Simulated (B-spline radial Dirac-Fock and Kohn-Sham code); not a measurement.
**Core and valence levels of U¹⁶⁺**

System: U¹⁶⁺, [Xe] 4f14 5d8; nuclear rms radius 5.8571 fm (A = 238).

The run's input, task.json:

```json
{"items": [{
  "Z": 92,
  "q": 16,
  "cfg": [[1, 0, 2], [2, 0, 2], [2, 1, 6], [3, 0, 2], [3, 1, 6], [3, 2, 10], [4, 0, 2], [4, 1, 6], [4, 2, 10], [4, 3, 14], [5, 0, 2], [5, 1, 6], [5, 2, 8]],
  "A": 238,
  "rrms": 5.8571,
  "do": ["binding"]
}]}
```

Launch: `python xray_run.py task.json out`

These are calculated numbers from a B-spline atomic structure program; the model is Dirac-Fock (average of configuration) total-energy differences with a finite nucleus, the Breit interaction including its frequency dependence, and self-energy and vacuum-polarisation corrections. Correlation and solid-state effects are left out. Energies are counted from the vacuum level. Not every subshell is listed.

All terms are in eV, carry their sign (relaxation lowers the binding energy) and add up to the binding energy; ⟨r⟩ is the mean radius of the orbital in the initial state.

```csv
subshell,−ε (Koopmans),relaxation,Breit,QED,binding energy,⟨r⟩ (bohr)
1s,116737.8,-96.45,-479.77,-256.12,115905.5,0.014
2s,22232.0,-54.71,-59.54,-42.36,22075.4,0.057
2p1/2,21422.6,-60.49,-98.50,-3.30,21260.3,0.046
2p3/2,17590.8,-54.46,-52.68,-5.51,17478.2,0.056
3s,5915.5,-27.85,-11.82,-9.98,5865.9,0.147
3p1/2,5548.3,-29.42,-19.92,-1.08,5497.9,0.138
3p3/2,4656.0,-26.15,-9.94,-1.48,4618.4,0.157
4s,1767.3,-9.59,-2.76,-2.66,1752.3,0.320
4p1/2,1600.7,-9.74,-4.73,-0.23,1586.0,0.318
4p3/2,1364.5,-8.15,-2.05,-0.35,1353.9,0.353
4f5/2,702.4,-8.73,-0.08,0.18,693.7,0.349
4f7/2,691.1,-8.48,0.24,0.13,683.0,0.354
5s,618.8,-1.67,-0.68,-0.68,615.8,0.662
5p1/2,550.0,-1.58,-1.11,-0.05,547.2,0.684
5p3/2,491.0,-1.22,-0.45,-0.08,489.3,0.749
5d,380.7,-0.97,-0.18,0.04,379.6,0.832
```

For the deepest level, K (1s), the Breit terms make up -0.414 % of the binding energy, QED -0.221 % and orbital relaxation -0.083 %.

Going to the tabulated ground configuration of the next ion removes an electron from O4,5 (5d), computed at 379.6 eV. NIST lists 375 ± 3 eV as the ionisation energy of this species (theoretical), -4.64 eV from the computed value. Where a p, d or f shell is open in either ion the computed value averages over both j values and all terms, while the table refers to the lowest levels; that difference holds spin-orbit splitting (largest in heavy or highly charged ions), term energies where several electrons share open shells, and correlation, and it can reach 10 % or more.
